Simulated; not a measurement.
C4H9F3O2Sn (`C[O][SnH]([CH3])[O]CC(F)(F)F`), 19 atoms. Total charge 0; spin multiplicity 1. Correlated methods include outer-core shells of Sn, which these sets cover unevenly. Sn: def2 effective core potential. All runs use 6 threads of an AMD EPYC 7R13 on a shared host and a share of an NVIDIA H100 80 GB. Correlated methods freeze the cores.

Question: How many basis functions does each run have, and how long does it take? RKS PBE0-D4/def2-TZVP relaxation (40 steps); RKS B3LYP-D4/def2-TZVPP energy and forces; RKS revPBE-D4/def2-TZVPP energy; RHF-MP2/def2-QZVPP energy; RKS ωB97M-V/def2-SVP energy; RKS PBE0-D4/def2-QZVPP energy; RKS BHLYP-D4/def2-TZVPP energy; RKS ωB97M-V/def2-TZVPP energy and forces; RKS ωB97M-V/def2-QZVPP energy; direct RPA on PBE orbitals/def2-TZVPP energy; RKS PBE0-D4/def2-SVP energy; RHF-CCSD(T)/def2-SVP energy. (Estimate.)

Answer: the program gave: Other jobs shared the machine, so times are rough.

```
                                level                    job  functions  wall time  peak host memory (GiB)
             RKS revPBE-D4/def2-TZVPP                 energy        455      3.3 s                    0.95
              RKS B3LYP-D4/def2-TZVPP      energy and forces        455      3.5 s                     1.1
              RKS BHLYP-D4/def2-TZVPP                 energy        455      4.7 s                    0.96
                 RHF-CCSD(T)/def2-SVP                 energy        197      4.9 s                    0.83
               RKS ωB97M-V/def2-TZVPP      energy and forces        455      5.5 s                     1.2
                 RKS PBE0-D4/def2-SVP                 energy        197        6 s                    0.86
                   RHF-MP2/def2-QZVPP                 energy        865      6.5 s                     1.6
direct RPA on PBE orbitals/def2-TZVPP                 energy        455        7 s                     2.2
               RKS PBE0-D4/def2-QZVPP                 energy        865      7.5 s                     1.4
                 RKS ωB97M-V/def2-SVP                 energy        197        9 s                    0.97
               RKS ωB97M-V/def2-QZVPP                 energy        865       10 s                     1.6
                RKS PBE0-D4/def2-TZVP  relaxation (40 steps)        383       80 s                     1.1
```

B3LYP here is the variant with VWN-RPA as its local correlation; programs differ in this.
